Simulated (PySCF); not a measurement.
Spinor energies of Pu⁸⁹⁺ (plutonium, charge +89)

Start: [He] 2s2 2p1; 2p1/2 filled at m_j = +1/2. Calculated with PySCF 2.14 in an uncontracted even-tempered set (16 s from 92 bohr⁻², ratio 2.4; 13 p from 120 bohr⁻², ratio 2.4; 5 d from 380 bohr⁻², ratio 2.6; 4 f from 570 bohr⁻², ratio 2.6): generalised Hartree-Fock with the X2C-1e Hamiltonian and a Gaussian nucleus; one run each with spin-orbit coupling (SO) switched off, then screened by Boettger's factors.

```tsv
spinor shell	electrons	ε, spin-free (eV)	ε, screened SO (eV)	weight of nominal j (screened SO)	rms radius, screened SO (bohr)
1s1/2	2	-134764.2	-134663.0	1.000	0.0147
2s1/2	2	-33777.4	-33745.9	1.000	0.0579
2p1/2	1	-30028.0	-33431.8	1.000	0.0480
```

```
   quantity     spin-free   screened SO
E (hartree)  -13766.57400  -13891.64790
        M_J           1/2           1/2
       ⟨J²⟩         0.750         0.750
       ⟨L²⟩         2.000         2.000
       ⟨S²⟩         0.750         0.750
```

Each row is a mean over spinors that exchange with the open shell spreads.

Breit and QED terms are absent; they matter most for the inner s and p1/2 levels.

Densities and radii are taken from the X2C orbitals without a picture-change correction, which distorts them close to the nucleus.

Without spin-orbit coupling the j labels of p, d and f shells carry no meaning; the spin-free column gives the mean over the occupied spinors of each nl shell.
